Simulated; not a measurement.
The numbers below are computed, except where a source is named.
Valence configurations of neutral radium (all share [Rn]). Level of theory: Dirac Kohn-Sham, BLYP, spin-unpolarised, spherical densities, point nucleus; open shells are shared between the two j in proportion to 2j + 1 (a radial shooting solver on a logarithmic mesh with Libxc functionals). Energies are relative to 7s2; eigenvalues in eV.

valence	E (eV)	e(5f5/2)	e(5f7/2)	e(6d3/2)	e(6d5/2)	e(7p1/2)
7s2	0.000	-	-	-	-	-
6d0.5 7s1.5	0.997	-	-	-1.196	-0.979	-
6d1 7s1	2.003	-	-	-1.137	-0.929	-
6d2	4.033	-	-	-1.089	-0.896	-
7p2	4.891	-	-	-	-	-2.228
5f1 7p1	7.270	-0.221	-0.177	-	-	-3.069

NIST lists [Rn] 7s2 as the ground configuration; this level of theory agrees among the configurations tried. The energies are those of spherical spin-averaged densities, not of single terms. No valid solution was reached for [Rn] 5f0.5 7s1.5; [Rn] 5f0.5 7s0.5 7p1; [Rn] 5f1 7s1.

Timing: 9 timed runs behind this (3 unconverged or failed) lasted 0.2 to 2.8 s of wall time each (median 0.22 s), on one thread (processor not recorded).
